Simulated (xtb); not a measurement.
xtb input (GFN-FF):

```bash
xtb mol.xyz --gfnff --opt tight --chrg 0 --uhf 0
```
mol.xyz:
```
6

C     -1.82422356    -0.00727496    -0.06648002
C     -0.54561495     0.31879722    -0.02996540
C      0.69460172    -0.03732280     0.02657261
O      1.85279792    -0.16939667     0.07307410
H     -2.60217544     0.74973474    -0.11870559
H     -2.16878719    -1.03975820    -0.04665032
```

Output:

```
           -------------------------------------------------
          |                Calculation Setup                |
           -------------------------------------------------

          ==================== Thresholds ====================
          CN  :   150.00000
          rep :   500.00000
          disp:  2500.00000
          HB1 :   250.00000
          HB2 :   450.00000

          Pauling EN used:
          Z : 1  EN :  2.20
          Z : 6  EN :  2.55
          Z : 8  EN :  3.44
          electric field strengths (au): 0.000

           -------------------------------------------------
          |           Force Field Initialization            |
           -------------------------------------------------

          distances ...
          ----------------------------------------
          generating topology and atomic info file ...
          pair mat ...
          computing topology distances matrix with Floyd-Warshall algo ...
          making topology EEQ charges ...
          #fragments for EEQ constrain: 1
          ----------------------------------------
          generating topology and atomic info file ...
          pair mat ...
          computing topology distances matrix with Floyd-Warshall algo ...
          making topology EEQ charges ...
          #fragments for EEQ constrain: 1
          rings ...
          # BATM   10
          # H in HB   2
          doing iterative Hueckel for 1 subsystem(s) ...

  atom   neighbors  erfCN metchar sp-hybrid imet pi  qest     coordinates
    1  C       3    2.78   0.00         2    0    1   0.035   -3.447283   -0.013748   -0.125629
    2  C       2    1.93   0.00        -2    0    1  -0.178   -1.031063    0.602439   -0.056626
    3  C       2    1.93   0.00         1    0    1   0.223    1.312607   -0.070530    0.050215
    4  O       1    0.98   0.00         2    0    1  -0.315    3.501281   -0.320113    0.138090
    5  H       1    0.97   0.00         0    0    0   0.118   -4.917399    1.416793   -0.224321
    6  H       1    0.97   0.00         0    0    0   0.118   -4.098414   -1.964858   -0.088156

          #atoms :   6
          #bonds :   5
          #angl  :   5
          #tors  :   3
          #nmol  :   1
          #optfrag :   1
           -------------------------------------------------
          |                   G F N - F F                   |
          |          A general generic force-field          |
          |                  Version 1.0.3                  |
           -------------------------------------------------
          Number of HB bonds (bound hydrogen)     24
          Number of HB bonds (unbound hydrogen)   12
[...]
 total power (kW/mol):        -0.6196487 (step)-5873.9720 (real)
------------------------------------------------------------------------

 ANCopt (total)                0 d,  0 h,  0 min,  0.002 sec
 optimizer setup                ...        0 min,  0.000 sec (  6.613%)
 model hessian                  ...        0 min,  0.000 sec (  6.902%)
 ANC generation                 ...        0 min,  0.000 sec (  4.772%)
 coordinate transformation      ...        0 min,  0.000 sec (  2.263%)
 single point calculation       ...        0 min,  0.001 sec ( 25.639%)
 optimization log               ...        0 min,  0.000 sec ( 16.768%)
 hessian update                 ...        0 min,  0.000 sec (  1.412%)
 rational function              ...        0 min,  0.000 sec ( 18.057%)

================
 final structure:
================
6
 xtb: 6.7.1 (edcfbbe)
C           -1.87202078371876       -0.02425068818000       -0.06766249348882
C           -0.55366307385491        0.24537164076337       -0.02786595660057
C            0.75968005298964        0.03068974905909        0.02690943166596
O            1.88670017636433       -0.17044678657795        0.07419248910895
H           -2.59081324417346        0.77393684690586       -0.11910780506467
H           -2.22328462760684       -1.04052143197037       -0.04862028562085

 Bond Distances (Angstroems)
 ---------------------------
C1-C2=1.3462         C1-H5=1.0754         C1-H6=1.0754         C2-C1=1.3462         C2-C3=1.3319         C3-C2=1.3319
C3-O4=1.1458         O4-C3=1.1458         H5-C1=1.0754         H6-C1=1.0754
 C  H  Rav=1.0754 sigma=0.0000  Rmin=1.0754  Rmax=1.0754     2
 C  C  Rav=1.3391 sigma=0.0072  Rmin=1.3319  Rmax=1.3462     2
 O  C  Rav=1.1458 sigma=0.0000  Rmin=1.1458  Rmax=1.1458     1

 selected bond angles (degree)
 --------------------
H5-C1-C2=120.49                H6-C1-C2=120.57                H6-C1-H5=118.94                C3-C2-C1=159.16
O4-C3-C2=179.17

 selected dihedral angles (degree)
 ---------------------------------
C3-C2-C1-H5=180.01            C3-C2-C1-H6=  0.00            O4-C3-C2-C1=  0.86
           -------------------------------------------------
          |                Final Singlepoint                |
           -------------------------------------------------
         :::::::::::::::::::::::::::::::::::::::::::::::::::::
         ::                     SUMMARY                     ::
         :::::::::::::::::::::::::::::::::::::::::::::::::::::
         :: total energy              -1.156416297308 Eh    ::
         :: gradient norm              0.000081424836 Eh/a0 ::
         ::.................................................::
         :: bond energy               -1.152190489452 Eh    ::
         :: angle energy               0.000372927090 Eh    ::
         :: torsion energy             0.000000000150 Eh    ::
         :: repulsion energy           0.077585767358 Eh    ::
         :: electrostat energy        -0.081337306619 Eh    ::
         :: dispersion energy         -0.001715347686 Eh    ::
         :: HB energy                 -0.000000000000 Eh    ::
         :: XB energy                  0.000000000000 Eh    ::
         :: bonded atm energy          0.000868151850 Eh    ::
         :: external energy            0.000000000000 Eh    ::
         :: add. restraining           0.000000000000 Eh    ::
         :: total charge              -0.000000000000 e     ::
         :::::::::::::::::::::::::::::::::::::::::::::::::::::

           -------------------------------------------------
          |                Property Printout                |
           -------------------------------------------------

molecular dipole:
                 x           y           z       tot (Debye)
 q only:       -1.895      -0.009      -0.069       4.821
           -------------------------------------------------
          |                Geometry Summary                 |
           -------------------------------------------------

      molecular mass/u    :       54.0474941
   center of mass at/Å    :        0.0985027       0.0005307       0.0035859
  moments of inertia/u·Å² :        0.2634254E+01   0.1213242E+03   0.1239585E+03
rotational constants/cm⁻¹ :        0.6399396E+01   0.1389470E+00   0.1359942E+00

 * 4 selected distances

     #   Z          #   Z                                           value/Å
     1   6 C        2   6 C                                       1.3462345 (max)
     3   6 C        4   8 O                                       1.1458037
     1   6 C        5   1 H                                       1.0753663 (min)
     1   6 C        6   1 H                                       1.0754326

 * 3 distinct bonds (by element types)

   Z      Z             #   av. dist./Å        max./Å        min./Å
   1 H    6 C           2     1.0753995     1.0754326     1.0753663
   6 C    6 C           1     1.3462345     1.3462345     1.3462345
   6 C    8 O           1     1.1458037     1.1458037     1.1458037

optimized geometry written to: xtbopt.xyz

           -------------------------------------------------
          | TOTAL ENERGY               -1.156416297308 Eh   |
          | GRADIENT NORM               0.000081424836 Eh/α |
           -------------------------------------------------
########################################################################
Note: The following floating-point exceptions are signalling: IEEE_UNDERFLOW_FLAG IEEE_DENORMAL
normal termination of xtb
[WARNING] Runtime exception occurred
-1- gfnff_setup: Could not read topology file.
########################################################################

------------------------------------------------------------------------
------------------------------------------------------------------------
 total:
 SCF:
 ANC optimizer:
```
